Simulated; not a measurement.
Geometry optimisation, DFT LDA, scalar-relativistic, plane waves, PAW.

The input (input.yaml):

```yaml
crystal:
  lattice:
    - [5.048742, 0.0, 0.0]
    - [0.0, 5.048742, 0.0]
    - [0.0, 0.0, 18.379219]
  atoms:
    - { symbol: H, position: [0.42778688, 0.0, 0.05440928] }
    - { symbol: H, position: [0.07221316, 0.0, 0.05440928] }
    - { symbol: H, position: [0.92778692, 0.0, 0.05440928] }
    - { symbol: H, position: [0.5722132, 0.0, 0.05440928] }
    - { symbol: H, position: [0.42778688, 0.50000004, 0.05440928] }
    - { symbol: H, position: [0.07221316, 0.50000004, 0.05440928] }
    - { symbol: H, position: [0.92778692, 0.50000004, 0.05440928] }
    - { symbol: H, position: [0.5722132, 0.50000004, 0.05440928] }
    - { symbol: C, position: [0.25000002, 0.0, 0.08894284] }
    - { symbol: C, position: [0.75000006, 0.0, 0.08894284] }
    - { symbol: C, position: [0.25000002, 0.50000004, 0.08894284] }
    - { symbol: C, position: [0.75000006, 0.50000004, 0.08894284] }
    - { symbol: C, position: [0.25000002, 0.25000002, 0.13750312] }
    - { symbol: C, position: [0.75000006, 0.25000002, 0.13750312] }
    - { symbol: C, position: [0.25000002, 0.75000006, 0.13750312] }
    - { symbol: C, position: [0.75000006, 0.75000006, 0.13750312] }
    - { symbol: C, position: [0.0, 0.25000002, 0.1860634] }
    - { symbol: C, position: [0.50000004, 0.25000002, 0.1860634] }
    - { symbol: C, position: [0.0, 0.75000006, 0.1860634] }
    - { symbol: C, position: [0.50000004, 0.75000006, 0.1860634] }
    - { symbol: C, position: [0.0, 0.0, 0.23462368] }
    - { symbol: C, position: [0.50000004, 0.0, 0.23462368] }
    - { symbol: C, position: [0.0, 0.50000004, 0.23462368] }
    - { symbol: C, position: [0.50000004, 0.50000004, 0.23462368] }
    - { symbol: C, position: [0.25000002, 0.0969069, 0.27774303] }
    - { symbol: C, position: [0.75000006, 0.0969069, 0.27774303] }
    - { symbol: C, position: [0.25000002, 0.40309314, 0.27774303] }
    - { symbol: C, position: [0.75000006, 0.40309314, 0.27774303] }
    - { symbol: F, position: [0.75000006, 0.00291223, 0.34708867] }
    - { symbol: F, position: [0.25000002, 0.49708781, 0.34708867] }
    - { symbol: F, position: [0.75000006, 0.49708781, 0.34708867] }
    - { symbol: C, position: [1.41694119, 0.4415143, 0.40367431], spin: 1.0 }
magnetization:
  spin_polarized: true
basis:
  ecutwfc: 420.0
kpoints:
  mp_grid: { grid: [2, 2, 1] }
hamiltonian:
  xc: lda
  pseudopotentials: { kind: paw, paw: { folder: soft_1 } }
scf:
  occupations: { method: gaussian, width: 0.05 }
  lower_state_search: "off"
relax:
  f_tol: 0.03
  max_steps: 60
  adjacent_minimum: "off"
  constraints: [{ sites: [0, 1, 2, 3, 4, 5, 6, 7, 8, 9, 10, 11, 12, 13, 14, 15] }]
output:
  write_density: true
  write_potential: true
  elf: true
  volumetric_format: npy
```

Launched with:

```bash
$ dft run input.yaml --threads 2 --pin off --max-ram 5120MiB --backend cpu --events-out ev --progress --plain --runs-dir out
```

**Question.** Where does it end, and by what steps?

**Answer.** The run converged. Limits of this set-up: coarse k mesh, thin slab, slab without dipole correction, PAW files made for another functional. After 19 steps the energy has fallen by 6.194 eV; C32 moved furthest, 2.51 Å. Parted: F30–C32 (1.37 → 2.50 Å). Joined: C25–C32 (3.02 → 1.45 Å).

```json
{"step": "0", "energy less start (eV)": "0.0000", "largest force component (eV/Å)": "5.429", "accepted": "yes"}
{"step": "1", "energy less start (eV)": "-1.6974", "largest force component (eV/Å)": "3.019", "accepted": "yes"}
{"step": "2", "energy less start (eV)": "-2.1572", "largest force component (eV/Å)": "1.204", "accepted": "yes"}
{"step": "3", "energy less start (eV)": "-2.3306", "largest force component (eV/Å)": "0.800", "accepted": "yes"}
{"step": "4", "energy less start (eV)": "-2.5025", "largest force component (eV/Å)": "0.961", "accepted": "yes"}
{"step": "5", "energy less start (eV)": "-2.7673", "largest force component (eV/Å)": "1.102", "accepted": "yes"}
{"step": "6", "energy less start (eV)": "-3.1372", "largest force component (eV/Å)": "1.420", "accepted": "yes"}
{"step": "7", "energy less start (eV)": "-3.5968", "largest force component (eV/Å)": "1.805", "accepted": "yes"}
{"step": "8", "energy less start (eV)": "-4.1489", "largest force component (eV/Å)": "2.025", "accepted": "yes"}
{"step": "9", "energy less start (eV)": "-4.7917", "largest force component (eV/Å)": "1.986", "accepted": "yes"}
{"step": "10", "energy less start (eV)": "-5.2488", "largest force component (eV/Å)": "1.551", "accepted": "yes"}
{"step": "11", "energy less start (eV)": "-5.5929", "largest force component (eV/Å)": "1.017", "accepted": "yes"}
{"step": "12", "energy less start (eV)": "-5.9085", "largest force component (eV/Å)": "1.103", "accepted": "yes"}
{"step": "13", "energy less start (eV)": "-6.0639", "largest force component (eV/Å)": "0.582", "accepted": "yes"}
{"step": "14", "energy less start (eV)": "-6.1231", "largest force component (eV/Å)": "0.497", "accepted": "yes"}
{"step": "15", "energy less start (eV)": "-6.1625", "largest force component (eV/Å)": "0.841", "accepted": "yes"}
{"step": "16", "energy less start (eV)": "-6.1789", "largest force component (eV/Å)": "0.683", "accepted": "yes"}
{"step": "17", "energy less start (eV)": "-6.1805", "largest force component (eV/Å)": "0.419", "accepted": "yes"}
{"step": "18", "energy less start (eV)": "-6.1931", "largest force component (eV/Å)": "0.102", "accepted": "yes"}
{"step": "19", "energy less start (eV)": "-6.1940", "largest force component (eV/Å)": "0.030", "accepted": "yes"}
```

```xyz
32
Lattice="5.0487 0.0000 0.0000 0.0000 5.0487 0.0000 0.0000 0.0000 18.3792" Properties=species:S:1:pos:R:3
H 2.160 0.000 1.000
H 0.365 0.000 1.000
H 4.684 0.000 1.000
H 2.889 0.000 1.000
H 2.160 2.524 1.000
H 0.365 2.524 1.000
H 4.684 2.524 1.000
H 2.889 2.524 1.000
C 1.262 0.000 1.635
C 3.787 0.000 1.635
C 1.262 2.524 1.635
C 3.787 2.524 1.635
C 1.262 1.262 2.527
C 3.787 1.262 2.527
C 1.262 3.787 2.527
C 3.787 3.787 2.527
C 0.002 1.259 3.345
C 2.523 1.259 3.345
C 0.001 3.787 3.473
C 2.524 3.787 3.473
C -0.005 0.072 4.294
C 2.529 0.072 4.294
C 0.000 2.447 4.303
C 2.524 2.447 4.303
C 1.262 0.432 5.150
C 3.787 0.440 5.086
C 1.262 2.095 5.102
C 3.786 2.072 5.100
F 3.786 -0.013 6.354
F 1.262 2.591 6.363
F 3.786 2.506 6.365
C 6.311 0.035 6.541
```

Whether the end is a true minimum wasn't checked by a vibrational analysis.

Time of the run: 4.9 min on 2 threads of Arm Neoverse V1 (shared host), peak memory 0.87 GiB.
